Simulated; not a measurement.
Task: Rn XLI, 46 electrons, occupied as [Kr] 4d10. Method: Dirac Kohn-Sham, relativistic LDA (MacDonald-Vosko exchange, VWN5 correlation), spin-unpolarised, spherical densities, finite nucleus; Fermi nuclear charge, rms radius 5.6915 fm; computed with a radial shooting solver on a logarithmic mesh with Libxc functionals.

Spin-orbit splittings of the eigenvalues, e(l+1/2) - e(l-1/2), with zeta = 2 splitting/(2l+1) and mean radii in bohr:

| shell | occ. | splitting (eV) | zeta (eV) | <r> j=l-1/2 | <r> j=l+1/2 |
|---|---|---|---|---|---|
| 2p | 6 | 2709 | 1806 | 0.05127 | 0.06064 |
| 3p | 6 | 621.8 | 414.5 | 0.1529 | 0.1693 |
| 3d | 10 | ? | ? | 0.1466 | 0.1515 |
| 4p | 6 | 188.0 | 125.4 | 0.3323 | 0.3590 |
| 4d | 10 | 38.58 | 15.43 | 0.3483 | 0.3558 |

Estimate the 3d splitting.

Result: 131.0 eV (zeta = 52.39 eV).

Run time: the calculation behind this needed 0.1 s of wall time on one thread (processor not recorded).
